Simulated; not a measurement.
The numbers below are computed, except where a source is named.
Task: Coulomb parameter of the 5f shell of the curium ion Cm3+ in the model configuration [Rn] 5f5.5 6d1.5, as a second difference U = [E(n + 0.5) + E(n - 0.5) - 2 E(n)] / (0.5)^2 with all orbitals relaxed. "Bare": the charge of the atom changes with n. "Screened": the 6d shell takes up the change at fixed total charge, which measures U(5f,5f) + U(6d,6d) - 2 U(5f,6d). Level of theory: scalar-relativistic Kohn-Sham, PBE, spin-unpolarised, spherical densities, point nucleus (a radial shooting solver on a logarithmic mesh with Libxc functionals). Estimate both.

Result: U(bare) = 15.214 eV, U(screened by 6d) = 2.873 eV, against the Slater integral F0(5f,5f) = 21.637 eV with frozen orbitals.

Timing: 5 timed runs behind this needed 0.26 to 0.27 s of wall time each (median 0.27 s), on one thread (processor not recorded).
